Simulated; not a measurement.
FGeH₅O₂Si (`[OH][GeH2][SiH](O)F`). The species carries charge 0 and has multiplicity 1.

Cartesian coordinates in Å:
```
O 1.264 -1.081 1.432
Ge 0.175 -1.414 0.055
Si -0.626 0.727 -0.648
O 0.223 1.726 0.338
F -2.196 0.884 -0.383
H 1.345 -0.134 1.574
H -0.935 -2.357 0.549
H 0.993 -2.126 -1.040
H -0.434 1.100 -2.073
H 0.191 2.675 0.198
```

Problem. What are the harmonic wavenumbers in cm⁻¹ at PBE0-D4/def2-TZVP (finite differences of forces, unscaled)? (Best estimate.)

Solution. The calculation gave: 21i, 106, 155, 227, 230, 255, 343, 361, 458, 664, 689, 738, 744, 828, 841, 871, 906, 946, 997, 2133, 2149, 2210, 3871, 3907.

Wall-clock time of a run on this molecule: PBE0-D4/def2-TZVP vibrational analysis, 2.5 min. It ran on 4 threads of Arm Neoverse V2. Shared host; development build.
